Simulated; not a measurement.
Values are calculated unless marked as measured or tabulated.
Initial-state core-level shifts of the berkelium ion Bk+ when its valence configuration changes from [Rn] 5f9 7s1. Level of theory: scalar-relativistic Kohn-Sham, r2SCAN, spin-polarised, spherical densities, finite nucleus; open shells are filled with parallel spins first (spin-orbit coupling, left out, can overturn this in heavy ions); meta-GGA in the generalised Kohn-Sham scheme; Fermi nuclear charge, rms radius 5.82 fm (estimated from 0.836 A^(1/3) + 0.57 fm) (a radial shooting solver on a logarithmic mesh with Libxc functionals). Shifts are changes of the shell-averaged eigenvalues in eV (positive: less bound); the change of the density at the nucleus, which sets a Mossbauer isomer shift, is in e/bohr^3, on a base of 1.054e+07.

valence               1s       2s       5p       5d  density at nucleus
5f8 6d1 7s1       -4.718   -4.942   -5.016   -4.765                +154
5f8 7s1 7p1       -7.678   -7.937   -8.000   -7.781                +164
5f8 7s2           -6.369   -6.638   -6.697   -6.486                +452
5f8 7s1.5 7p0.5   -7.097   -7.361   -7.421   -7.205                +306
5f7.5 7s1.5 7p1  -11.221  -11.639  -11.689  -11.332                +421
5f9 7p1           -1.606   -1.586   -1.588   -1.595                -256
5f10              +4.993   +5.195   +5.326   +5.189                -339
5f8.5 7p1.5       -5.309   -5.412   -5.455   -5.362                -196
5f9 6d1           +1.022   +1.060   +1.064   +1.096                -254

Timing: 10 timed runs behind this took 0.34 to 0.39 s of wall time each (median 0.37 s), on one thread (processor not recorded).
